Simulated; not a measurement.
`CC([SiH3])CCl` + `Cl[SiH2]I` → `ClC[SiH](Cl)I` + `CC[SiH3]`  (formal exchange of groups at a C–C bond)

Calculated with an electronic-structure code (gas phase, PBE0-D4/def2-TZVP geometries, no zero-point term in ΔE). CCSD(T)/CBS adds triple-zeta CCSD(T) − MP2 to the extrapolated MP2 energy (def2 sets, frozen cores). Functionals use def2-TZVPP. B3LYP here is the variant with VWN-RPA as its local correlation; programs differ in this. Elements past krypton have def2 core potentials. For I outer-core shells are correlated without core-valence functions, which leaves a few kJ/mol of doubt a bond. Each species was taken in one conformer, which may not be the lowest.

`CC([SiH3])CCl`:

Z-matrix (Å, degrees):
```
C
C 1 1.525
H 1 1.094 2 111.1
H 1 1.092 2 110.8 3 -119.7
H 1 1.092 2 111.4 3 120.1
Si 2 1.892 1 110.7 3 -62.0
C 2 1.511 1 112.9 3 61.3
H 2 1.097 1 109.3 3 -178.4
H 6 1.488 2 110.7 1 -178.1
H 6 1.486 2 109.4 1 -57.7
H 6 1.489 2 109.9 1 61.9
Cl 7 1.797 2 112.7 1 62.9
H 7 1.090 2 112.1 1 -178.3
H 7 1.091 2 111.6 1 -56.0
```

`Cl[SiH2]I`:

Z-matrix (Å, degrees):
```
Si
Cl 1 2.044
I 1 2.427 2 110.8
H 1 1.477 2 108.4 3 -118.9
H 1 1.477 2 108.4 3 118.9
```

`ClC[SiH](Cl)I`:

Z-matrix (Å, degrees):
```
C
Si 1 1.872
Cl 1 1.779 2 109.0
H 1 1.090 2 111.8 3 -120.0
H 1 1.091 2 110.2 3 118.6
I 2 2.423 1 110.2 3 66.9
Cl 2 2.049 1 107.3 3 -173.0
H 2 1.476 1 111.3 3 -54.1
```

`CC[SiH3]`:

Z-matrix (Å, degrees):
```
C
C 1 1.526
H 1 1.093 2 111.4
H 1 1.093 2 111.6 3 120.1
H 1 1.093 2 111.4 3 -119.8
Si 2 1.876 1 113.4 3 59.9
H 2 1.095 1 110.5 3 -178.6
H 2 1.095 1 110.5 3 -61.7
H 6 1.489 2 110.4 1 -59.6
H 6 1.489 2 110.4 1 59.7
H 6 1.489 2 111.1 1 -180.0
```

```tsv
level	ΔE (kJ/mol)	difference from CCSD(T)/CBS
PBE-D4	-33.6	-1.5
r2SCAN-D4	-33.2	-1.1
PBE0-D4	-33.3	-1.2
B3LYP-D4	-34.2	-2.1
ωB97X-V	-31.1	1.0
ωB97M-V	-33.8	-1.7
B2PLYP	-32.7	-0.6
PBE	-33.2	-1.1
r2SCAN	-33.3	-1.2
PBE0	-32.8	-0.7
B3LYP	-33.2	-1.1
HF/def2-TZVPP	-29.8	2.3
MP2/def2-TZVPP	-31.7	0.4
SCS-MP2/def2-TZVPP	-30.4	1.7
CCSD/def2-TZVPP	-30.1	2.0
CCSD(T)/def2-TZVPP	-29.8	2.3
HF/def2-QZVPP	-29.7	2.4
MP2/def2-QZVPP	-33.0	-0.9
SCS-MP2/def2-QZVPP	-31.6	0.5
HF/CBS(def2)	-29.7	2.4
MP2/CBS(def2)	-33.9	-1.8
CCSD/CBS(def2)	-32.3	-0.2
CCSD(T)/CBS	-32.1	0
```

Largest T1 diagnostic among the species: 0.010.

CCSD(T)/CBS has its own doubt, a few kJ/mol and more with outer-core shells, so smaller differences from it don't rank the levels.

Wall times of runs on species here (5 to 14 atoms): PBE-D4/def2-TZVPP single point (4 runs), 1.3 to 4.7 s each; r2SCAN-D4/def2-TZVPP single point (4 runs), 2.2 to 8 s each; B97M-V/def2-TZVPP single point (3 runs), 3.5 to 13 s each; wB97M-V/def2-TZVPP single point (4 runs), 4.6 to 22 s each; MP2/def2-QZVPP single point (4 runs), 6 to 34 s each; CCSD(T)/def2-TZVPP single point (4 runs), 8.5 s to 11 min each. They ran on 2 to 4 threads of Arm Neoverse V2 (where recorded). Some hosts were shared, so the times are rough. The program was a development build.
